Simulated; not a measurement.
Reactions of `O=C(O)c1ccc(Cl)cc1`.

Calculated with an electronic-structure code (gas phase, PBE0-D4/def2-TZVP geometries, no zero-point term in ΔE). CBS: MP2 limit from def2 TZ/QZ plus the TZ coupled-cluster correction, frozen cores. This one scheme is used for every species, atoms too. For atomizations the MP2-based limit and the directly extrapolated one differ by several kJ/mol either way, and by 10 to 25 for some Ge, Se and Sn compounds, so smaller differences from it don't rank the levels. DFT in def2-TZVPP. B3LYP here is the variant with VWN-RPA as its local correlation; programs differ in this. Open shells (•) are unrestricted, without spin–orbit coupling. Spin–orbit coupling would lower the free atoms: a little for C, Cl, O. Bonds to Br are less sure, by a few kJ/mol each and by 10 to 20 or more in all where they break to atoms, as the def2 sets lack core-valence functions. Scalar relativity is left out up to krypton. Each species was taken in one conformer, which may not be the lowest.

```
                                                       reaction  CCSD(T)/CBS(def2) (kcal/mol)
                `O=C(O)c1ccc(Cl)cc1` → 7 C• + Cl• + 5 H• + 2 O•                        1729.6
      `O=C(O)c1ccc(Cl)cc1` + CH₃OH → `COc1ccc(C(=O)O)cc1` + HCl                          -3.1
        `O=C(O)c1ccc(Cl)cc1` + HBr → `O=C(O)c1ccc(Br)cc1` + HCl                             ?
              `O=C(O)c1ccc(Cl)cc1` + H₂ → `Clc1ccccc1` + `O=CO`                             ?
       `O=C(O)c1ccc(Cl)cc1` + HCl → `O=C(Cl)c1ccc(Cl)cc1` + H₂O                           9.6
       `O=C(O)c1ccc(Cl)cc1` + CH₃OH → `COC(=O)O` + `Clc1ccccc1`                          -3.2
     `O=C(O)c1ccc(Cl)cc1` + CH₃OH → `COC(=O)c1ccc(Cl)cc1` + H₂O                             ?
`O=C(O)c1ccc(Cl)cc1` + `COC=O` → `COC(=O)c1ccc(Cl)cc1` + `O=CO`                           0.1
       `O=C(O)c1ccc(Cl)cc1` + CH₃SH → `O=C(O)CS` + `Clc1ccccc1`                           4.2
```

(1) Fill in the missing values. (Estimate.)

Largest T1 diagnostic: 0.016, for `O=CO`.

Answers

(1) The program gave: `O=C(O)c1ccc(Cl)cc1` + HBr → `O=C(O)c1ccc(Br)cc1` + HCl: -1.3 kcal/mol; `O=C(O)c1ccc(Cl)cc1` + H₂ → `Clc1ccccc1` + `O=CO`: -4.7 kcal/mol; `O=C(O)c1ccc(Cl)cc1` + CH₃OH → `COC(=O)c1ccc(Cl)cc1` + H₂O: -4.5 kcal/mol.

Wall-clock times of runs on species here (2 to 19 atoms): PBE0-D4/def2-TZVPP single point (16 runs), 0.05 to 7 s each on 2 to 4 threads, plus one NVIDIA H100 GPU for 6 of the runs; PBE0-D4/def2-TZVP relaxation (16 runs), 0.15 to 60 s each on 2 to 4 threads, plus one NVIDIA H100 GPU for 6 of the runs; CCSD(T)/def2-TZVPP single point (16 runs), 0.1 s to 2.9 min each on 2 to 4 threads, plus one NVIDIA H100 GPU for 6 of the runs; PBE0-D4/def2-TZVP vibrational analysis (13 runs), 0.15 s to 2.9 min each on 2 to 4 threads, plus one NVIDIA H100 GPU for 3 of the runs. They ran on various AMD EPYC, Arm Neoverse and Intel Xeon processors (where recorded). Some hosts and some GPUs were shared, and the program was a development build.
